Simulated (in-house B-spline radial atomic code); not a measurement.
Spin-orbit splittings of orbital energies (j = l + 1/2 less j = l - 1/2) and ratios of mean radii (lower j over upper j) along the 16-electron series, configuration [Ne] 3s2 3p4. Computed with a B-spline radial code for spherical atoms: Dirac-Hartree-Fock, average of the configuration, finite nuclei.

For ions that NIST doesn't list, the configuration is carried over from the isoelectronic series.

```json
{"ion": "Cn96+", "Z": "112", "splitting of 3p (eV)": "3013.73", "radius ratio of 3p": "0.82395", "splitting of 2p (eV)": "11041.7", "radius ratio of 2p": "0.70463"}
{"ion": "Fl98+", "Z": "114", "splitting of 3p (eV)": "3342.02", "radius ratio of 3p": "0.81442", "splitting of 2p (eV)": "12232.3", "radius ratio of 2p": "0.68978"}
{"ion": "Mc99+", "Z": "115", "splitting of 3p (eV)": "3519.63", "radius ratio of 3p": "0.80944", "splitting of 2p (eV)": "12876.9", "radius ratio of 2p": "0.68207"}
{"ion": "Lv100+", "Z": "116", "splitting of 3p (eV)": "3706.79", "radius ratio of 3p": "0.80433", "splitting of 2p (eV)": "13556.9", "radius ratio of 2p": "0.67418"}
{"ion": "Ts101+", "Z": "117", "splitting of 3p (eV)": "3904.32", "radius ratio of 3p": "0.79907", "splitting of 2p (eV)": "14275.2", "radius ratio of 2p": "0.66608"}
{"ion": "Og102+", "Z": "118", "splitting of 3p (eV)": "4112.83", "radius ratio of 3p": "0.79365", "splitting of 2p (eV)": "15034.3", "radius ratio of 2p": "0.65778"}
```

(1) With what power of Z does the column «splitting of 3p (eV)» change over this range?

## Answers

(1) A fit of the logarithm of its size against log Z from Z = 112 to 118 has slope 5.96. An unscreened hydrogenic electron would give 4 at low Z; screening makes the apparent power larger near the neutral end, and relativity raises it again at high Z.

Run times: 6 timed runs behind this took 0.3 to 0.75 s of wall time each (median 0.4 s), on one thread (processor not recorded).
